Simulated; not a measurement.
A set of 12 reactions (ligand exchange), with CCSD(T)/CBS values in kJ/mol:

```json
{"reaction": "`NB(F)[SiH2]Cl` + `CO[SiH](F)S` → `CO[SiH](F)S[SiH2]Cl` + `NBF`", "ΔE": "-88.3"}
{"reaction": "`N=C([SiH3])CCl` + `N[SiH2][SiH2]Cl` → `[SiH3]N[SiH2][SiH2]Cl` + `N=CCCl`", "ΔE": "-66.2"}
{"reaction": "`N[SiH2][O][SnH3]` + `N[SiH](F)S` → `N[SiH2]S[SiH](N)F` + `[OH][SnH3]`", "ΔE": "56.5"}
{"reaction": "`O=C1OC1[SiH3]` + `O[SiH2][SiH3]` → `[SiH3]O[SiH2][SiH3]` + `O=C1CO1`", "ΔE": "-110.3"}
{"reaction": "`O[Si@H](F)[Si@H](O)F` + H₂Te → `O[SiH](F)[TeH]` + `O[SiH2]F`", "ΔE": "-90.3"}
{"reaction": "`F[SiH](F)S[SiH2]Cl` + `CO[SiH2]S` → `CO[SiH2]S[SiH](F)F` + `S[SiH2]Cl`", "ΔE": "-7.1"}
{"reaction": "`C=C[SiH2]N[SiH2]O` + `C[NH][GeH3]` → `C[N]([GeH3])[SiH2]O` + `C=C[SiH2]N`", "ΔE": "-1.3"}
{"reaction": "`CN[SiH](N)F` + H–F → `N[SiH](F)F` + CH₃NH₂", "ΔE": "-79.7"}
{"reaction": "`[OH][GeH2][O][SiH3]` + CH₃NH₂ → `C[NH][GeH2][OH]` + `O[SiH3]`", "ΔE": "39.2"}
{"reaction": "`B[SeH]` + `FC([SiH3])S` → `BSC(F)[SiH3]` + H₂Se", "ΔE": "-0.6"}
{"reaction": "`C#C[Se][SiH3]` + `CB(N)O` → `CB(N)O[SiH3]` + `C#C[SeH]`", "ΔE": "-24.8"}
{"reaction": "`C=C=[C]([AlH2])[SiH3]` + `[AlH2][SH]` → `[AlH2][S][AlH2]` + `C=C=C[SiH3]`", "ΔE": "-83.6"}
```

Gas-phase electronic energies from the program, PBE0-D4/def2-TZVP geometries. CCSD(T)/CBS adds triple-zeta CCSD(T) − MP2 to the extrapolated MP2 energy (def2 sets, frozen cores). This one scheme is used for every species. Functionals use def2-TZVPP. B3LYP here is the variant with VWN-RPA as its local correlation; programs differ in this. def2 core potentials past Kr. For Ge, Se, Sn, Te outer-core shells are correlated without core-valence functions, which leaves a few kJ/mol of doubt a bond. Scalar relativity is left out up to krypton. Each species was taken in one conformer, which may not be the lowest.

(1) Give the mean, mean absolute and largest difference (level minus CCSD(T)/CBS, kJ/mol) for: PBE-D4, r2SCAN-D4, PBE0-D4, B3LYP-D4, ωB97X-V, ωB97M-V, r2SCAN, PBE0, B3LYP, HF/def2-TZVPP, MP2/def2-TZVPP, SCS-MP2/def2-TZVPP, CCSD/def2-TZVPP, SCS-MP2/def2-QZVPP. (Estimate.)

The largest T1 diagnostic in the set is 0.017, for `O=C1CO1` (customary mark 0.02).

CCSD(T)/CBS is a level of theory with its own doubt, and the functionals carry their triple-zeta basis error, so these figures describe this set and don't rank the functionals.

Answers

(1) Computed: 
```csv
level,mean,mean absolute,largest
PBE-D4,3.7,7.9,-18.9
r2SCAN-D4,0.4,3.1,-7.3
PBE0-D4,1.7,4.6,-14.1
B3LYP-D4,0.4,3.3,10.1
ωB97X-V,0.6,2.9,9.5
ωB97M-V,-0.4,1.9,-3.6
r2SCAN,0.6,3.2,-8.0
PBE0,2.5,4.8,-9.5
B3LYP,1.7,4.9,-12.5
HF/def2-TZVPP,-2.6,10.0,-21.7
MP2/def2-TZVPP,-1.5,2.7,-8.4
SCS-MP2/def2-TZVPP,-1.2,3.1,-5.7
CCSD/def2-TZVPP,0.3,3.3,-6.5
SCS-MP2/def2-QZVPP,-1.6,3.2,-6.2
```

Wall times of runs on species here (2 to 15 atoms): PBE-D4/def2-TZVPP single point (47 runs), 0.2 to 8 s each on 2 to 4 threads, plus one NVIDIA H100 GPU for 5 of the runs; wB97X-V/def2-TZVPP single point (47 runs), 0.4 to 18 s each on 2 to 4 threads, plus one NVIDIA H100 GPU for 5 of the runs; MP2/def2-QZVPP single point (37 runs), 3.4 to 62 s each on 2 to 4 threads, plus one NVIDIA H100 GPU for 5 of the runs; PBE0-D4/def2-TZVP vibrational analysis (36 runs), 1.2 s to 5.3 min each on 2 to 4 threads, plus one NVIDIA H100 GPU for one of the runs. They ran on various AMD EPYC, Arm Neoverse and Intel Xeon processors (where recorded). Some hosts and some GPUs were shared, so the times are rough. The program was a development build.
